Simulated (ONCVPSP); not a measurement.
## K ONCV: all-electron and pseudo phase curves

- Element: K
- Generator: ONCVPSP 4.0.1
- Type: optimised norm-conserving Vanderbilt (ONCV)
- Functional: LDA (Perdew-Zunger)
- Relativity: scalar-relativistic
- Frozen core: [Ar]
- Valence charge: 1
- Reference configuration: 4s0.75 4p0.25
- Partial waves: 4s: rc 3.10 bohr, ncon 4, nbas 7, qcut 2.6 1/bohr, 3 projectors, debl 3.6 Ha; 4p: rc 4.00 bohr, ncon 3, nbas 6, qcut 1.7 1/bohr, 2 projectors, debl 1.8 Ha; d scattering state at 0.06 Ha: rc 4.40 bohr, ncon 4, nbas 7, qcut 2.5 1/bohr, 2 projectors, debl 0.3 Ha
- Local potential: polynomial inside 2.75 bohr (lpopt 5, dvloc0 0 Ha)
- Core correction: none

The phase is arctan(r·R′/R) of the radial function R(r), unwrapped; energies in Ha, scanned from -2 to 5 Ha. A pole is an energy at which the radial function vanishes at the test radius. The pseudo phase is shifted by a multiple of π to meet the all-electron one at the reference energy, and phase errors are pseudo minus all-electron; the curves can meet again beyond the range given. Levels narrower than the energy grid can be missing from the lists of poles. n/a: not evaluated, since a narrow level or a reset projector energy made the automatic matching unsafe.

```
channel  radius (bohr)  reference energy (Ha)     poles, all-electron           poles, pseudo  unbroken range about the reference energy with phases within 0.05 rad  phase error 1 Ha above the reference energy (rad)
      s           3.14                  -0.10       -1.29, 0.95, 4.04              0.89, 4.02                                                            -1.1 to 1.6                                             -0.019
      p           4.06                  -0.04        0.56, 2.25, 4.68        0.51, 2.09, 2.82                                                                    n/a                                                n/a
      d           4.47                   0.06  0.12, 0.83, 2.13, 3.98  0.12, 0.84, 2.88, 4.91                                                              below 1.1                                             +0.038
```

Note: no bound ghost flagged; GHOST(+) flagged for p at 62.6 eV, s at 173.6 eV.

Phases in the p channel:

| E (Ha) | all-electron | pseudo |
| --- | --- | --- |
| -1.98 | 1.424 | -1.716 |
| -1.62 | 1.405 | -1.735 |
| -1.26 | 1.375 | -1.763 |
| -0.90 | 1.316 | -1.810 |
| -0.54 | -1.888 | -1.912 |
| -0.18 | -2.344 | -2.353 |
| 0.18 | -4.346 | -4.360 |
| 0.54 | -4.702 | -4.729 |
| 0.90 | -4.908 | -4.995 |
| 1.26 | -6.634 | -7.064 |
| 1.62 | -7.680 | -7.684 |
| 1.98 | -7.803 | -7.811 |
| 2.34 | -7.869 | -10.775 |
| 2.70 | -7.940 | -10.978 |
| 3.06 | -8.127 | -11.030 |
| 3.42 | -10.431 | -11.096 |
| 3.78 | -10.860 | -11.334 |
| 4.14 | -10.938 | -13.806 |
| 4.50 | -10.979 | -14.043 |
| 4.86 | -11.012 | -14.103 |

Cost: the ONCVPSP run behind this took 4.2 s of wall time on one thread (processor not recorded).
